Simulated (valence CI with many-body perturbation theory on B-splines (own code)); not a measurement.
# Missing levels of Md⁶⁷⁺

Computed by configuration interaction combined with many-body perturbation theory (CI+MBPT): six valence electrons over a frozen Dirac-Fock core [Ar] 3d10, radial functions for each j: 9 s, 9 p, 8 d, 6 f, 3 g, 1 h, with the one-electron correlation potential Σ1, the two-electron term Σ2, the three-electron term Σ3, Breit, model QED; selected CI, second order for the rest, scaled by the run's own slope (own B-spline code, finite nucleus).

No measured spectrum was set against this ion. As an estimate, large intervals hold to a few tenths of a per cent, small ones and those within an open d or f shell to about a per cent. Among the levels kept, up to 680 cm⁻¹ of a level comes from second order outside the variational space, and about a tenth of that is noise between levels of different J, which matters for small intervals.

```csv
Level,E (Ry)
(4s^2 4p1/2^2 4p3/2^2) J=2,0.000
(4s^2 4p1/2^2 4p3/2^2) J=0,?
(4s^2 4p1/2^2 4p3/2 4d3/2) J=2,?
(4s^2 4p1/2^2 4p3/2 4d3/2) J=0,?
(4s^2 4p1/2^2 4p3/2 4d3/2) J=1,?
(4s^2 4p1/2^2 4p3/2 4d3/2) J=3,19.182
(4s^2 4p1/2^2 4p3/2 4d5/2) J=4,26.267
(4s^2 4p1/2^2 4p3/2 4d5/2) J=2,26.808
(4s^2 4p1/2^2 4p3/2 4d5/2) J=3,27.933
(4s^2 4p1/2^2 4p3/2 4d5/2) J=1,?
(4s^2 4p1/2 4p3/2^3) J=1,37.654
(4s^2 4p1/2^2 4d3/2^2) J=2,37.777
(4s^2 4p1/2 4p3/2^3) J=2,?
(4s^2 4p1/2^2 4d3/2^2) J=0,38.865
(4s^2 4p1/2^2 4d3/2 4d5/2) J=3,45.699
(4s^2 4p1/2^2 4d3/2 4d5/2) J=4,45.943
(4s^2 4p1/2^2 4d3/2 4d5/2) J=2,46.180
(4s^2 4p1/2^2 4d3/2 4d5/2) J=1,46.501
(4s^2 4p1/2^2 4p3/2 4f5/2) J=3,47.695
(4s^2 4p1/2^2 4p3/2 4f5/2) J=2,48.083
```

Levels are named by their leading jj configuration (3d3/2^4 stands for four electrons in 3d with j = 3/2), which in mixed levels can hold well under half, so a name can repeat and another be missing.

**Question.** The levels stand in rising order. What does the calculation give for the missing energies?

**Answer.** (4s^2 4p1/2^2 4p3/2^2) J=0 1.021; (4s^2 4p1/2^2 4p3/2 4d3/2) J=2 18.701; (4s^2 4p1/2^2 4p3/2 4d3/2) J=0 19.052; (4s^2 4p1/2^2 4p3/2 4d3/2) J=1 19.156; (4s^2 4p1/2^2 4p3/2 4d5/2) J=1 28.400; (4s^2 4p1/2 4p3/2^3) J=2 38.116.

The calculation behind this took 13 min on one thread of Intel Xeon at 2.3 GHz. The host was shared with other jobs, which can slow a run.
